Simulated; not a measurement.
Relaxation of CH5AlBrCl (9 atoms, charge 0, multiplicity 1), to a largest force component of 0.03 eV/Å in at most 50 steps.

The calculation used RHF/def2-SVP.

```xyz
9
Properties=species:S:1:pos:R:3
Al -0.118 0.710 -0.473
H 0.097 -0.191 2.125
C 1.647 0.080 -0.977
H 1.708 -1.010 -0.933
H 1.888 0.379 -2.002
H 2.416 0.500 -0.325
Cl -1.902 -0.289 -0.945
Br -0.367 2.809 0.596
H 0.021 0.517 2.086
```

Question: Where does it end, and by what steps?

Answer: It converged. The force dipped under the threshold on the way, but the program's further checks kept it going. After 21 steps the energy has fallen by 0.180 eV; H9 moved furthest, 0.61 Å.

```tsv
step	energy less start (eV)	largest force component (eV/Å)	accepted
0	0.0000	1.565	yes
1	-0.1458	0.721	yes
2	-0.1705	0.206	yes
3	-0.1763	0.103	yes
4	-0.1769	0.108	yes
5	-0.1780	0.015	yes
6	-0.1783	0.015	yes
7	-0.1786	0.089	yes
8	-0.1787	0.054	yes
9	-0.1790	0.035	yes
10	-0.1791	0.068	yes
11	-0.1793	0.072	yes
12	-0.1793	0.096	yes
13	-0.1795	0.081	yes
14	-0.1797	0.031	yes
15	-0.1799	0.039	yes
16	-0.1791	0.246	no
17	-0.1794	0.060	no
18	-0.1800	0.007	yes
19	-0.1802	0.079	yes
20	-0.1803	0.047	yes
21	-0.1804	0.021	yes
```

```xyz
9
Properties=species:S:1:pos:R:3
Al -0.113 0.896 -0.590
H -0.153 -0.472 2.255
C 1.640 0.155 -0.980
H 1.669 -0.922 -0.799
H 1.889 0.316 -2.034
H 2.422 0.631 -0.385
Cl -1.864 -0.247 -0.831
Br -0.379 3.044 0.060
H 0.278 0.103 2.459
```

Whether the end is a true minimum wasn't checked by a vibrational analysis.

The run took 38 s on 2 threads of Arm Neoverse V1, on a shared host, peak memory 0.23 GiB.
